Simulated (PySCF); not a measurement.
Geometry (Å), X unknown:
```tsv
atom	x	y	z
X1	-0.11	0.08	-0.62
N2	-1.56	0.31	1.20
C3	-1.18	-0.99	1.10
C4	0.17	-1.43	1.16
C5	1.18	-0.44	1.23
C6	0.81	0.92	1.37
C7	-0.57	1.24	1.30
H8	-1.99	-1.72	1.00
H9	0.41	-2.49	1.09
H10	2.23	-0.72	1.24
H11	1.55	1.71	1.47
H12	-0.90	2.29	1.36
C13	1.47	-0.24	-1.74
O14	2.42	-0.43	-2.36
C15	-0.43	1.70	-1.71
O16	-0.62	2.65	-2.32
C17	-1.16	-0.92	-1.96
O18	-1.79	-1.52	-2.72
```

Total charge 0, multiplicity 1, PBE0-D3(BJ)/def2-SVP geometry.

GIAO shieldings of the other atoms, PBE0, x2c-TZVPall-2c with free s on X and pcSseg-1 elsewhere, two-component X2C with screened spin–orbit coupling, gas phase (PySCF).

```
      atoms  spin-free (ppm)  with spin–orbit (ppm)
O14/O16/O18            -92.5                  -91.3
         N2             18.6                   20.0
      C3/C7             66.6                   66.7
      C4/C6             97.3                   97.7
         C5             82.5                   82.7
C13/C15/C17            -48.8                  -42.8
     H8/H12            24.67                  24.65
     H9/H11            26.38                  26.33
        H10            25.78                  25.77
```

The difference holds spin–orbit coupling.

Question: What is X, and roughly what is its own shielding with spin–orbit coupling?

Answer: X is molybdenum (Mo); σ = 1964 ppm at X1. The compound is Mo(eta6-pyridine)(CO)3 ([O+]#[C-]->[Mo]12345(<-[C-]#[O+])(<-[C-]#[O+])<-[cH]6[cH]->1[cH]->2[n]->3[cH]->4[cH]->56, C8H5MoNO3).

Time and hardware: of two timed runs behind this (inputs of 18 atoms), the shorter took 3.7 min of wall time and the longer 13 min, on one thread of Arm Neoverse V2. The hosts were shared with other jobs.
